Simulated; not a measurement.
Results of a calculation; reference values are marked as such.
All-electron atom: Bh V in [Rn] 5f14 6d3 (the NIST ground configuration). Level of theory: scalar-relativistic Kohn-Sham, PBEsol, spin-polarised, spherical densities, finite nucleus; open shells are filled with parallel spins first (spin-orbit coupling, left out, can overturn this in heavy ions); Fermi nuclear charge, rms radius 5.97 fm (estimated from 0.836 A^(1/3) + 0.57 fm) (a radial shooting solver on a logarithmic mesh with Libxc functionals).

Local quantities along the radius. ELF = 1/(1 + alpha^2) is the electron localisation function; alpha = (tau - tau_W)/tau_unif compares the Pauli kinetic energy density with that of the uniform gas (summed over spins); r v_xc is r times the local exchange-correlation potential of spin up (hartree bohr); 4 pi r^2 rho is in e/bohr; s = |grad rho|/(2 (3 pi^2)^(1/3) rho^(4/3)) is the reduced gradient. tau is taken from the large components.

r (bohr),ELF,alpha,r v_xc,4 pi r^2 rho,s
0.000471,1.000,0.01175,-0.1305,21.92,1.376
0.0006333,1.000,0.01378,-0.1476,31.06,1.183
0.0008582,1.000,0.01668,-0.1705,43.65,1.024
0.001154,1.000,0.02080,-0.1990,59.60,0.9045
0.001564,0.999,0.02727,-0.2347,79.98,0.8143
0.002103,0.999,0.03750,-0.2756,103.1,0.7556
0.002849,0.997,0.05591,-0.3227,128.0,0.7231
0.003831,0.992,0.09013,-0.3709,149.4,0.7178
0.005151,0.975,0.1615,-0.4173,162.7,0.7367
0.006981,0.902,0.3298,-0.4576,162.9,0.7707
0.009385,0.672,0.6990,-0.4857,151.3,0.7756
0.01272,0.382,1.272,-0.5109,140.1,0.6475
0.0171,0.365,1.320,-0.5719,149.7,0.3975
0.02318,0.602,0.8135,-0.7021,187.0,0.2841
0.03116,0.751,0.5761,-0.8257,219.2,0.3553
0.04189,0.637,0.7556,-0.8840,206.6,0.4677
0.05678,0.359,1.337,-0.8988,175.4,0.3849
0.07633,0.507,0.9866,-1.055,196.1,0.1948
0.1035,0.696,0.6606,-1.228,216.0,0.3142
0.1391,0.427,1.159,-1.200,162.9,0.4168
0.1885,0.451,1.104,-1.317,152.9,0.1648
0.2534,0.708,0.6427,-1.515,161.1,0.3072
0.3407,0.424,1.166,-1.353,92.02,0.5302
0.4618,0.423,1.169,-1.353,64.35,0.2224
0.6209,0.641,0.7482,-1.501,61.11,0.3326
0.8415,0.482,1.037,-1.397,37.02,0.4779
1.131,0.501,0.9982,-1.312,20.46,0.5397
1.533,0.527,0.9471,-1.203,9.361,0.8028
2.061,0.331,1.422,-0.9708,2.961,1.355
2.771,0.103,2.947,-0.6111,0.5995,2.638
3.756,0.010,10.14,-0.4242,0.05916,6.940
5.05,0.000,75.05,-0.2047,0.002068,27.09

On this mesh the ELF has minima near r = 0.015, 0.057, 0.16, 0.40, 0.97 bohr, which separate the shells, and maxima near 0.031 (0.75), 0.10 (0.70), 0.25 (0.71), 0.62 (0.64), 1.3 (0.54).

Cost: the calculation behind this took 0.47 s (wall time) on one thread (processor not recorded).
